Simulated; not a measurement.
Born–Oppenheimer molecular dynamics of ClGaH6Si (9 atoms, charge 0, multiplicity 1). It starts at the highest image of a converged band, a first-order saddle point between two minima.

These are results of RKS BLYP/def2-SVP, not measurements.

| Quantity | Value |
| --- | --- |
| ensemble | NVE (velocity Verlet) |
| time step | 0.5 fs |
| steps asked | 200 |
| starting velocities drawn for | 100 K |
| seed | 4996 |

First frame:

```xyz
9
Properties=species:S:1:pos:R:3
Ga -0.118 -0.276 -0.014
Cl 0.326 0.554 2.365
H 1.181 0.078 -0.821
H -1.636 0.028 -0.270
Si 0.135 -2.686 0.953
H -0.256 -3.314 -0.362
H 1.525 -3.138 1.290
H -0.826 -3.182 1.995
H 0.235 -0.888 1.768
```

(1) What does the run give?

(2) What happens to the structure?

(3) How do temperature and energy run in time?

Results:

(1) All steps were run.

```yaml
steps_done: 200
time_covered: 100 fs
mean_temperature_over_the_second_half: 365 K
spread_of_the_potential_energy_over_the_second_half: 6.7 meV per atom
mean_potential_energy_of_the_second_half_above_the_start: -26.7 meV per atom
```

The conserved energy stayed within 0.022 meV per atom of its start (net change 0.0033 meV per atom), so the integration is sound. The kinetic energy rose, since the run started high on the potential surface and went downhill. It ends in pieces (ClH + GaH5Si), so much of that is their flight and rotation, not heat. A run of 0.1 ps of so small a system gives no equilibrium averages. The orbitals stay closed-shell, which can raise the energy where a bond breaks towards radicals; this wasn't checked here.

(2) Between its relaxed ends the band would form Ga1–Si5, Cl2–H9 and break Ga1–Cl2, Si5–H9. These pairs go: Ga1–Si5 2.61 → 2.40 Å, Cl2–H9 1.56 → 1.29 Å, Ga1–Cl2 2.56 → 3.26 Å, Si5–H9 1.98 → 4.49 Å. In the last frame they stand as after the step (other bonds may differ from the relaxed reactants and products). It ends as ClH + GaH5Si. Pairs count as bonded within 1.25 times the sum of covalent radii (0.12 Å more for H–H). The details hang on the random start.

(3) 
```json
{"time (fs)": "0.0", "T (K)": "100", "potential energy less start (eV)": "0.000", "conserved less start (meV/atom)": "0.00"}
{"time (fs)": "3.0", "T (K)": "76", "potential energy less start (eV)": "0.022", "conserved less start (meV/atom)": "0.01"}
{"time (fs)": "6.0", "T (K)": "48", "potential energy less start (eV)": "0.047", "conserved less start (meV/atom)": "0.01"}
{"time (fs)": "9.0", "T (K)": "34", "potential energy less start (eV)": "0.060", "conserved less start (meV/atom)": "0.01"}
{"time (fs)": "12.0", "T (K)": "39", "potential energy less start (eV)": "0.055", "conserved less start (meV/atom)": "0.02"}
{"time (fs)": "15.0", "T (K)": "79", "potential energy less start (eV)": "0.019", "conserved less start (meV/atom)": "0.01"}
{"time (fs)": "18.0", "T (K)": "109", "potential energy less start (eV)": "-0.008", "conserved less start (meV/atom)": "0.01"}
{"time (fs)": "21.0", "T (K)": "116", "potential energy less start (eV)": "-0.014", "conserved less start (meV/atom)": "0.01"}
{"time (fs)": "24.0", "T (K)": "123", "potential energy less start (eV)": "-0.021", "conserved less start (meV/atom)": "0.01"}
{"time (fs)": "27.0", "T (K)": "123", "potential energy less start (eV)": "-0.021", "conserved less start (meV/atom)": "0.01"}
{"time (fs)": "30.0", "T (K)": "147", "potential energy less start (eV)": "-0.043", "conserved less start (meV/atom)": "0.02"}
{"time (fs)": "33.0", "T (K)": "209", "potential energy less start (eV)": "-0.099", "conserved less start (meV/atom)": "0.01"}
{"time (fs)": "36.0", "T (K)": "261", "potential energy less start (eV)": "-0.145", "conserved less start (meV/atom)": "0.01"}
{"time (fs)": "39.0", "T (K)": "302", "potential energy less start (eV)": "-0.182", "conserved less start (meV/atom)": "0.01"}
{"time (fs)": "42.0", "T (K)": "330", "potential energy less start (eV)": "-0.208", "conserved less start (meV/atom)": "0.01"}
{"time (fs)": "45.0", "T (K)": "371", "potential energy less start (eV)": "-0.245", "conserved less start (meV/atom)": "0.00"}
{"time (fs)": "48.0", "T (K)": "405", "potential energy less start (eV)": "-0.276", "conserved less start (meV/atom)": "0.01"}
{"time (fs)": "51.0", "T (K)": "463", "potential energy less start (eV)": "-0.328", "conserved less start (meV/atom)": "0.00"}
{"time (fs)": "54.0", "T (K)": "502", "potential energy less start (eV)": "-0.364", "conserved less start (meV/atom)": "0.00"}
{"time (fs)": "57.0", "T (K)": "494", "potential energy less start (eV)": "-0.357", "conserved less start (meV/atom)": "0.00"}
{"time (fs)": "60.0", "T (K)": "451", "potential energy less start (eV)": "-0.317", "conserved less start (meV/atom)": "0.01"}
{"time (fs)": "63.0", "T (K)": "402", "potential energy less start (eV)": "-0.273", "conserved less start (meV/atom)": "0.00"}
{"time (fs)": "66.0", "T (K)": "348", "potential energy less start (eV)": "-0.225", "conserved less start (meV/atom)": "0.02"}
{"time (fs)": "69.0", "T (K)": "332", "potential energy less start (eV)": "-0.210", "conserved less start (meV/atom)": "0.01"}
{"time (fs)": "72.0", "T (K)": "317", "potential energy less start (eV)": "-0.197", "conserved less start (meV/atom)": "0.01"}
{"time (fs)": "75.0", "T (K)": "321", "potential energy less start (eV)": "-0.200", "conserved less start (meV/atom)": "0.01"}
{"time (fs)": "78.0", "T (K)": "328", "potential energy less start (eV)": "-0.206", "conserved less start (meV/atom)": "0.01"}
{"time (fs)": "81.0", "T (K)": "321", "potential energy less start (eV)": "-0.200", "conserved less start (meV/atom)": "0.00"}
{"time (fs)": "84.0", "T (K)": "306", "potential energy less start (eV)": "-0.186", "conserved less start (meV/atom)": "0.02"}
{"time (fs)": "87.0", "T (K)": "319", "potential energy less start (eV)": "-0.198", "conserved less start (meV/atom)": "0.00"}
{"time (fs)": "90.0", "T (K)": "313", "potential energy less start (eV)": "-0.193", "conserved less start (meV/atom)": "0.01"}
{"time (fs)": "93.0", "T (K)": "327", "potential energy less start (eV)": "-0.205", "conserved less start (meV/atom)": "0.00"}
{"time (fs)": "96.0", "T (K)": "334", "potential energy less start (eV)": "-0.211", "conserved less start (meV/atom)": "0.01"}
{"time (fs)": "99.0", "T (K)": "336", "potential energy less start (eV)": "-0.214", "conserved less start (meV/atom)": "0.00"}
```

Time of the run: 3.9 min on 2 threads of Intel(R) Xeon(R) Platinum 8488C (Sapphire Rapids), on a shared host, peak memory 0.16 GiB.
